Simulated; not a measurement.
Reactions of CH6F2GeSi, SMILES `C[Si](F)(F)[GeH3]`.

Gas-phase electronic energies from the program, PBE0-D4/def2-TZVP geometries. CCSD(T)/CBS adds triple-zeta CCSD(T) − MP2 to the extrapolated MP2 energy (def2 sets, frozen cores). This one scheme is used for every species. DFT in def2-TZVPP. For Ga, Ge outer-core shells are correlated without core-valence functions, which leaves a few kJ/mol of doubt a bond. Scalar relativity is left out up to krypton. Each species was taken in one conformer, which may not be the lowest.

| reaction | MP2/CBS(def2) (kJ/mol) | PBE-D4 (kJ/mol) |
| --- | --- | --- |
| `C[Si](F)(F)[GeH3]` + `CBO` → `CBOC` + `F[SiH](F)[GeH3]` | 116 | 108 |
| `C[Si](F)(F)[GeH3]` + `B[Si@@H]1C[C@H]1F` → `C[SiH](F)[GeH3]` + `B[SiH]1[C@@H](F)[C@@H]1F` | 275 | 243 |
| `C[Si](F)(F)[GeH3]` + `FCCCl` → `F[SiH](F)[GeH3]` + `CC(F)CCl` | 39 | 41 |
| `C[Si](F)(F)[GeH3]` + `CC#CO` → `CC#C[O][GeH3]` + `C[SiH](F)F` | -38 | -15 |
| `C[Si](F)(F)[GeH3]` + `CN(C)[SiH3]` → `C[N]([SiH3])[GeH3]` + `C[Si](C)(F)F` | -96 | -67 |
| `C[Si](F)(F)[GeH3]` + `CN(C)C=O` → `C[Si](F)(F)C=O` + `C[N](C)[GeH3]` | 95 | 125 |
| `C[Si](F)(F)[GeH3]` + `[OH][Ga]([F])[Cl]` → `[F][Ga]([Cl])[GeH3]` + `C[Si](O)(F)F` | -122 | -114 |
| `C[Si](F)(F)[GeH3]` + `[OH][Ge]([OH])([SiH3])[Cl]` → `F[Si](F)(Cl)[GeH3]` + `[CH3][Ge]([OH])([OH])[SiH3]` | -4 | 3 |
| `C[Si](F)(F)[GeH3]` + `BNC=C` → `B[N]([GeH3])C=C` + `C[SiH](F)F` | -4 | 27 |
| `C[Si](F)(F)[GeH3]` + `C=C(O)S` → `C[SiH](F)F` + `O/C(S)=[CH]\[GeH3]` | -1 | 20 |

Question: Give the CCSD(T)/CBS values in the same order. (Best estimate.)

Answer: The calculation gave: 109, 264, 38, -31, -88, 94, -122, -3, 3, 8 kJ/mol.

Largest T1 diagnostic: 0.017, for `B[Si@@H]1C[C@H]1F`.

Wall-clock times of runs on species here (5 to 13 atoms): PBE-D4/def2-TZVPP single point (28 runs), 1 to 18 s each on 2 to 4 threads, plus one NVIDIA H100 GPU for 2 of the runs; CCSD(T)/def2-TZVPP single point (28 runs), 2.2 s to 8.2 min each on 2 to 4 threads, plus one NVIDIA H100 GPU for 5 of the runs. They ran on various AMD EPYC, Arm Neoverse and Intel Xeon processors (where recorded). Some hosts and some GPUs were shared with other jobs. The program was a development build.
